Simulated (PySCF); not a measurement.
Ga(Cl)2(OH)(NH3) (Cl2GaH4NO), SMILES N.[OH][Ga]([Cl])[Cl] (of its parts, which are bonded in the computed structure), neutral, multiplicity 1.

Geometry: B3LYP-D3(BJ)/def2-SVP. The structure was generated by enumeration; whether it is a known compound was not checked. One conformer was computed; it need not be the lowest.

Vertical ionisation energy (IE) and electron affinity (EA) in eV. Rows of orbital energies are one-electron estimates. Where ΔSCF, EOM or ADC give a negative EA the extra electron is unbound and the value depends on the basis.

```
level                                               IE          EA
------------------------------------------  ----------  ----------
−ε(HOMO), −ε(LUMO), PBE0/def2-TZVP (PySCF)        8.30        0.53
−ε(HOMO), −ε(LUMO), PBE/def2-TZVP (PySCF)   (withheld)  (withheld)
```

**Question.** What belongs in the gaps? (Estimate from the structure and the level; the computed values follow.)

**Answer.** 
- −ε(HOMO), −ε(LUMO), PBE/def2-TZVP (PySCF), IE: 6.69
- −ε(HOMO), −ε(LUMO), PBE/def2-TZVP (PySCF), EA: 1.42
